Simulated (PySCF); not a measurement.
A GIAO shielding run with PySCF 2.14 (density fitting, non-relativistic, gas phase) on `CN(C)[Si@H]([SiH3])CCF`, C₄H₁₄FNSi₂:

```
$ OMP_NUM_THREADS=1 python probes_run.py task.json out

{"job": {"kind": "nmr", "xc": "PBE0", "basis": "pcSseg-1"}, "charge": 0, "multiplicity": 1}
C     -1.712324     0.194203    -1.501638
N     -1.237310    -0.653066    -0.435004
C     -2.325648    -1.237996     0.304627
Si     0.231437    -0.301943     0.418283
Si     0.168552     1.439019     1.957515
C      1.544330     0.010371    -0.939794
C      2.934049    -0.207229    -0.384800
F      3.146212     0.594678     0.717909
H     -2.325952    -0.393031    -2.190967
H     -2.324727     1.024204    -1.126152
H     -0.869688     0.604233    -2.051006
H     -2.938744    -0.478618     0.806272
H     -2.971090    -1.805236    -0.370591
H     -1.929235    -1.911774     1.058605
H      0.548620    -1.623310     0.999399
H      0.307152     2.763578     1.334934
H     -1.130549     1.476834     2.650525
H      1.186960     1.343703     3.002340
H      1.480788     1.031041    -1.318587
H      1.416374    -0.662038    -1.786716
H      3.721740     0.049488    -1.102518
H      3.068642    -1.237729    -0.043486
```

Hardware: 1 thread of an Arm Neoverse V1, shared host. The job also computes population analyses, field gradients.

Task: How large is the calculation?

Result: 82 electrons, 220 basis functions and 1183 auxiliary functions.

Task: How long does it take, and how much memory does it need?

Result: 44 s of wall time, with 12 SCF cycles and 4 response iterations; peak memory 1.1 GiB. Times on a shared host scatter by some tens of per cent.
